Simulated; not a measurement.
Reactions of `FB(F)C(F)(F)F`.

Isolated molecules relaxed with PBE0-D4/def2-TZVP; ΔE leaves out vibrations. CCSD(T)/CBS is the MP2 limit (def2-TZVPP, def2-QZVPP) plus CCSD(T) − MP2 in def2-TZVPP, frozen cores. This one scheme is used for every species. DFT in def2-TZVPP. Open shells (•) are unrestricted, without spin–orbit coupling. One conformer a species, not always the lowest.

```
                                                   reaction  HF/CBS(def2) (kcal/mol)  ωB97M-V (kcal/mol)  CCSD(T)/CBS(def2) (kcal/mol)
       `FB(F)C(F)(F)F` + HCl → `FB(F)Cl` + trifluoromethane                    -28.1               -25.3                         -25.5
     `FB(F)C(F)(F)F` + CH₃OH → `COB(F)F` + trifluoromethane                    -44.3               -39.0                         -39.6
                   `FB(F)C(F)(F)F` → `F[B]F`• + `F[C](F)F`•                     77.2               107.3                         105.7
`FB(F)C(F)(F)F` + `N=C=O` → `O=C=NB(F)F` + trifluoromethane                    -35.7               -30.1                         -30.5
```

Largest T1 diagnostic: 0.018, for `N=C=O`.

Wall-clock times of runs on species here (2 to 8 atoms): PBE0-D4/def2-TZVPP single point (10 runs), 0.2 to 2.8 s each; CCSD(T)/def2-QZVPP single point (5 runs), 0.95 to 87 s each. They ran on 2 to 4 threads of Arm Neoverse V2 (where recorded). Some hosts were shared with other jobs. The program was a development build.
